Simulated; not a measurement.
The numbers below are computed, except where a source is named.
Species: Ra2+. Configuration: [Rn]. Code: a radial shooting solver on a logarithmic mesh with Libxc functionals. Model: non-relativistic Kohn-Sham, r2SCAN, spin-polarised, spherical densities, point nucleus; meta-GGA in the generalised Kohn-Sham scheme; relativity is left out, which matters for an element this heavy.

Normalised radial functions P(r) = r R(r), r in bohr:

| r | 5d | 6s |
|---|---|---|
| 0.001885 | 0.0001 | 0.0437 |
| 0.002176 | 0.0001 | 0.0491 |
| 0.002534 | 0.0001 | 0.0553 |
| 0.002926 | 0.0002 | 0.0615 |
| 0.003406 | 0.0003 | 0.0683 |
| 0.003966 | 0.0005 | 0.0753 |
| 0.00458 | 0.0007 | 0.0818 |
| 0.005332 | 0.0011 | 0.0882 |
| 0.006158 | 0.0017 | 0.0934 |
| 0.007168 | 0.0026 | 0.0974 |
| 0.008345 | 0.0039 | 0.0991 |
| 0.009638 | 0.0058 | 0.0978 |
| 0.01122 | 0.0087 | 0.0925 |
| 0.01296 | 0.0128 | 0.0827 |
| 0.01508 | 0.0190 | 0.0666 |
| 0.01756 | 0.0279 | 0.0439 |
| 0.02028 | 0.0398 | 0.0161 |
| 0.02361 | 0.0570 | -0.0190 |
| 0.02727 | 0.0790 | -0.0560 |
| 0.03174 | 0.1096 | -0.0956 |
| 0.03666 | 0.1466 | -0.1290 |
| 0.04268 | 0.1944 | -0.1535 |
| 0.04968 | 0.2504 | -0.1594 |
| 0.05738 | 0.3080 | -0.1420 |
| 0.0668 | 0.3677 | -0.0956 |
| 0.07714 | 0.4143 | -0.0267 |
| 0.08981 | 0.4401 | 0.0628 |
| 0.1046 | 0.4262 | 0.1511 |
| 0.1207 | 0.3629 | 0.2107 |
| 0.1406 | 0.2344 | 0.2233 |
| 0.1623 | 0.0570 | 0.1724 |
| 0.189 | -0.1694 | 0.0544 |
| 0.2183 | -0.3858 | -0.0935 |
| 0.2541 | -0.5649 | -0.2393 |
| 0.2958 | -0.6381 | -0.3160 |
| 0.3416 | -0.5724 | -0.2843 |
| 0.3977 | -0.3514 | -0.1341 |
| 0.4593 | -0.0260 | 0.0825 |
| 0.5347 | 0.3780 | 0.3137 |
| 0.6225 | 0.7618 | 0.4580 |
| 0.7189 | 1.0320 | 0.4516 |
| 0.8369 | 1.1671 | 0.2776 |
| 0.9665 | 1.1440 | -0.0080 |
| 1.125 | 0.9914 | -0.3536 |
| 1.31 | 0.7654 | -0.6537 |
| 1.513 | 0.5406 | -0.8318 |
| 1.761 | 0.3372 | -0.8775 |
| 2.034 | 0.1938 | -0.7996 |
| 2.368 | 0.0952 | -0.6337 |
| 2.734 | 0.0425 | -0.4494 |
| 3.183 | 0.0156 | -0.2736 |
| 3.706 | 0.0048 | -0.1434 |
| 4.28 | 0.0013 | -0.0662 |
| 4.982 | 0.0002 | -0.0242 |
| 5.754 | 0.0000 | -0.0077 |
| 6.699 | 0.0000 | -0.0018 |

5d: eigenvalue -89.491 eV, 2 radial nodes at r = 0.169, 0.464 bohr, <r> = 0.985 bohr, 90 % of the charge inside 1.44 bohr. 6s: eigenvalue -40.453 eV, 5 radial nodes at r = 0.0218, 0.0809, 0.200, 0.436, 0.963 bohr, <r> = 1.88 bohr, 90 % of the charge inside 2.68 bohr.

Time and hardware: the run behind this took 0.41 s of wall time on one thread (processor not recorded).
